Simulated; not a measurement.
`O=[CH][GaH2]` + `NBN` → `NBNC=O` + `[GaH3]`  (substitution at a C–Ga bond)

Computed with an electronic-structure code on PBE0-D4/def2-TZVP structures; ΔE is electronic, products minus reactants. CCSD(T)/CBS is the MP2 limit (def2-TZVPP, def2-QZVPP) plus CCSD(T) − MP2 in def2-TZVPP, frozen cores. DFT in def2-TZVPP. HSE06 is defined as in plane-wave codes. For Ga outer-core shells are correlated without core-valence functions, which leaves a few kJ/mol of doubt a bond. Scalar relativity is left out up to krypton. Each species was taken in one conformer, which may not be the lowest.

Task: Is it downhill or uphill in electronic energy at CCSD(T)/CBS, and by how much? (Best estimate.)

Result: The calculation gave: Downhill: ΔE = -48.2 kJ/mol.

Task: What do these levels give: r2SCAN-D4, PBE0, HSE06, BHLYP, SCS-MP2/def2-QZVPP, MP2/CBS(def2)? (Estimate.)

Result: Computed: r2SCAN-D4 -61.7, PBE0 -60.4, HSE06 -60.3, BHLYP -61.5, SCS-MP2/def2-QZVPP -51.3, MP2/CBS(def2) -50.9 kJ/mol.

Task: What do rigid-rotor, harmonic-oscillator terms from PBE0-D4/def2-TZVP frequencies (298.15 K, 1 bar) make of the CCSD(T)/CBS value? (An estimate is asked.)

Result: Computed: ΔZPE = -1.8 kJ/mol, ΔH = -51.6 kJ/mol, ΔS = -34 J/(mol·K), ΔG = -41.6 kJ/mol.

Largest T1 diagnostic among the species: 0.017.

From BLYP to BHLYP (50 % exact exchange), in def2-TZVPP and without D4, ΔE moves by −12.5 kJ/mol. In def2-TZVPP, CCSD(T) changes the Hartree–Fock value by +14.5 kJ/mol (the triples alone add +0.2 kJ/mol) and MP2 changes it by +11.8 kJ/mol. Leaving LDA and LC-ωPBE aside and taking each functional with its dispersion term where it has one, the values, not all of them listed here, spread over 17.6 kJ/mol, from B97M-V to BLYP-D4. LDA lies −14.9 kJ/mol from PBE without D4.

Wall-clock times of runs on species here (4 to 10 atoms): BLYP-D4/def2-TZVPP single point (4 runs), 0.7 to 4.7 s each; r2SCAN-D4/def2-TZVPP single point (4 runs), 1.3 to 11 s each; PBE0-D4/def2-TZVP relaxation (4 runs), 2.3 to 46 s each; PBE0-D4/def2-TZVP vibrational analysis (4 runs), 14 s to 4.6 min each. They ran on 2 threads of Arm Neoverse N1 or Arm Neoverse V1 (where recorded). Some hosts were shared, so the times are rough. The program was a development build.
